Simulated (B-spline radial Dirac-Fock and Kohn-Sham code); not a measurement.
# X-ray form factors of californium in several charge states

Model: relativistic Hartree-Fock (Dirac-Fock) wave functions, averaged over the configuration. Program: a radial atomic solver.

Configurations: Cf [Rn] 5f10 7s2; Cf⁺ [Rn] 5f10 7s1; Cf²⁺ [Rn] 5f10. The first column is f₀ of Cf, the others are differences from it.

| s (Å⁻¹) | Cf | Δ Cf⁺ | Δ Cf²⁺ |
| --- | --- | --- | --- |
| 0 | 98.000 | -1.000 | -2.000 |
| 0.1 | 92.652 | -0.104 | -0.344 |
| 0.2 | 83.481 | +0.057 | +0.154 |
| 0.3 | 74.068 | 0.000 | +0.009 |
| 0.4 | 65.808 | -0.009 | -0.026 |
| 0.5 | 59.040 | -0.003 | -0.008 |
| 0.7 | 48.822 | +0.002 | +0.007 |
| 0.9 | 41.385 | -0.001 | -0.002 |
| 1.1 | 35.680 | -0.001 | -0.003 |
| 1.4 | 28.999 | 0.000 | +0.001 |

Values without a named source are computed, but for edge energies of neutral atoms, which are taken from tables.
